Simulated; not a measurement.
Reactions of `CO[SiH2]S[SiH3]`.

Computed with an electronic-structure code on PBE0-D4/def2-TZVP structures; ΔE is electronic, products minus reactants. CBS: MP2 limit from def2 TZ/QZ plus the TZ coupled-cluster correction, frozen cores. This one scheme is used for every species. DFT in def2-TZVPP. One conformer a species, not always the lowest.

```tsv
reaction	CCSD(T)/CBS(def2) (eV)
`CO[SiH2]S[SiH3]` + `O[SiH2]S` → `CO[SiH2]S[SiH2]O` + `[SiH3]S`	-0.06
`CO[SiH2]S[SiH3]` + `[OH][Al]([F])[SH]` → `[F][Al]([SH])[O][SiH3]` + `CO[SiH2]S`	?
`CO[SiH2]S[SiH3]` + `FCS` → `[SiH3]S[SiH2]S` + `COCF`	0.30
`CO[SiH2]S[SiH3]` + `[NH2][Al]([NH2])[F]` → `[NH2][Al]([F])[NH][SiH3]` + `CO[SiH2]S`	0.13
`CO[SiH2]S[SiH3]` + `COB(F)S` → `CO[SiH2]S[SiH2]OC` + `FBS`	?
`CO[SiH2]S[SiH3]` + `OC(F)[SiH3]` → `CO[SiH2][SiH3]` + `OC(F)S[SiH3]`	0.96
```

Problem. Fill in the missing values. (An estimate is asked.)

Solution. Computed: `CO[SiH2]S[SiH3]` + `[OH][Al]([F])[SH]` → `[F][Al]([SH])[O][SiH3]` + `CO[SiH2]S`: -0.41 eV; `CO[SiH2]S[SiH3]` + `COB(F)S` → `CO[SiH2]S[SiH2]OC` + `FBS`: +0.38 eV.

Largest T1 diagnostic: 0.014, for `FBS`.

Wall times of runs on species here: PBE0-D4/def2-TZVP vibrational analysis (13 runs), 15 s to 3.7 min each. They ran on 2 to 4 threads of various AMD EPYC and Arm Neoverse processors (where recorded), plus one NVIDIA H100 GPU for one of the runs. Some shared hosts and GPUs; development build.
